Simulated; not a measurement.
Reactions of `C[S][Zn][CH](C)C`.

Calculated with an electronic-structure code (gas phase, PBE0-D4/def2-TZVP geometries, no zero-point term in ΔE). CBS: MP2 limit from def2 TZ/QZ plus the TZ coupled-cluster correction, frozen cores. This one scheme is used for every species. DFT in def2-TZVPP. B3LYP here is the variant with VWN-RPA as its local correlation; programs differ in this. For Br, Ga, Ge outer-core shells are correlated without core-valence functions, which leaves a few kJ/mol of doubt a bond. Scalar relativity is left out up to krypton. One conformer a species, not always the lowest.

```
                                                                reaction  HF/CBS(def2) (kJ/mol)  B3LYP-D4 (kJ/mol)  CCSD(T)/CBS(def2) (kJ/mol)
`C[S][Zn][CH](C)C` + `[OH][GeH2][F]` → `CC(C)[O][GeH2][F]` + `C[S][ZnH]`                      7                 22                          30
`C[S][Zn][CH](C)C` + `[OH][GaH][Cl]` → `CC(C)[O][GaH][Cl]` + `C[S][ZnH]`                     17                 27                          37
                       `C[S][Zn][CH](C)C` + H₂O → `C[S][Zn][OH]` + `CCC`                   -104                -75                         -75
                       `C[S][Zn][CH](C)C` + HBr → `C[S][Zn][Br]` + `CCC`                   -239               -185                        -191
                    `C[S][Zn][CH](C)C` + H–F → `C[CH](C)[Zn][F]` + CH₃SH                    -20                 -8                           0
        `C[S][Zn][CH](C)C` + `CS[SiH3]` → `C[S][Zn][S]C` + `CC(C)[SiH3]`                    -71                -52                         -55
```

Largest T1 diagnostic: 0.015, for `C[S][Zn][OH]`.

Wall times of runs on species here (2 to 16 atoms): PBE0-D4/def2-TZVPP single point (17 runs), 0.15 to 14 s each on 2 to 8 threads, plus one NVIDIA H100 GPU for 3 of the runs; PBE0-D4/def2-TZVP vibrational analysis (15 runs), 0.8 s to 2.6 min each on 2 to 8 threads, plus one NVIDIA H100 GPU for 3 of the runs. They ran on various AMD EPYC, Arm Neoverse and Intel Xeon processors (where recorded). Some hosts and some GPUs were shared, so the times are rough. The program was a development build.
